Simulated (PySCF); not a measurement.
Changes within a family of molecules, several properties at once.

PySCF, CAM-B3LYP/def2-SVPD, density fitting, gas phase; each molecule at its own PBE0-D3(BJ)/def2-SVP geometry, one conformer. Singlet excitations by full TDDFT with frozen cores and triplets by Tamm–Dancoff TDDFT. 

Reference: `CC1=CC(C)=[O]->[Al]([CH3])([CH3])[O]1`, with HOMO energy -8.05 eV, LUMO energy -0.84 eV, lowest singlet excitation 4.43 eV, lowest triplet excitation 3.10 eV, mean polarisability 117.0 au and dipole moment 4.57 D.

Changes against it:

```
                             molecule                   change  Δ HOMO energy (eV)  Δ LUMO energy (eV)  Δ lowest singlet excitation (eV)  Δ lowest triplet excitation (eV)  Δ mean polarisability (au)  Δ dipole moment (D)
  C[O]1CC(C)(C)[O][Al]<-1([CH3])[CH3]     chelate: acac to mmp               -0.02               +1.49                             +1.85                             +2.99                        -1.4                +0.02
  CC1[N](C)[Al]([CH3])([CH3])<-[N]=1C   chelate: acac to amdMe               +0.52               +1.52                             +1.06                             +0.82                        -3.3                -0.60
CC1C[N](C)(C)->[Al]([CH3])([CH3])[O]1    chelate: acac to dmap               +0.08               +1.59                             +1.85                             +3.01                        +2.0                +0.33
CC1=CC(C)=[S]->[Al]([CH3])([CH3])[S]1  chelate: acac to sacsac               +0.16               -1.13                             -1.23                             -1.00                       +41.3                -0.21
```

Rows whose labels were lost:

```json
{"row": "P", "Δ HOMO energy (eV)": "+0.39", "Δ LUMO energy (eV)": "+1.66", "Δ lowest singlet excitation (eV)": "+1.23", "Δ lowest triplet excitation (eV)": "+0.78", "Δ mean polarisability (au)": "-14.2", "Δ dipole moment (D)": "-1.40"}
{"row": "Q", "Δ HOMO energy (eV)": "+0.05", "Δ LUMO energy (eV)": "+1.57", "Δ lowest singlet excitation (eV)": "+1.89", "Δ lowest triplet excitation (eV)": "+3.04", "Δ mean polarisability (au)": "+13.1", "Δ dipole moment (D)": "+0.10"}
{"row": "R", "Δ HOMO energy (eV)": "-0.44", "Δ LUMO energy (eV)": "-0.74", "Δ lowest singlet excitation (eV)": "-0.26", "Δ lowest triplet excitation (eV)": "-0.23", "Δ mean polarisability (au)": "+0.6", "Δ dipole moment (D)": "-0.59"}
```

Problem. Which row belongs to which of `CC1(C)C[N](C)(C)->[Al]([CH3])([CH3])[O]1` (chelate: acac to dmamp), `C[N]1C=[N](C)->[Al]1([CH3])[CH3]` (chelate: acac to fmdMe) and `CC1=CC(=[O]->[Al]([CH3])([CH3])[O]1)C(F)(F)F` (chelate: acac to tfac)?

Solution. P = `C[N]1C=[N](C)->[Al]1([CH3])[CH3]`, Q = `CC1(C)C[N](C)(C)->[Al]([CH3])([CH3])[O]1` and R = `CC1=CC(=[O]->[Al]([CH3])([CH3])[O]1)C(F)(F)F`. P and Q are told apart most clearly by the mean polarisability (-14.2 against +13.1 au); P and R are told apart most clearly by the LUMO energy (+1.66 against -0.74 eV); Q and R are told apart most clearly by the lowest triplet excitation (+3.04 against -0.23 eV); Q comes close to the labelled row of `CC1C[N](C)(C)->[Al]([CH3])([CH3])[O]1` in every column.

Timing: 8 timed runs behind this (TDDFT CAM-B3LYP/def2-SVPD; inputs of 21 to 31 atoms) needed 60 s to 2.8 min of wall time each (median 2 min), on 2 threads of various AMD EPYC and Intel Xeon processors. The hosts were shared, so the times are rough.
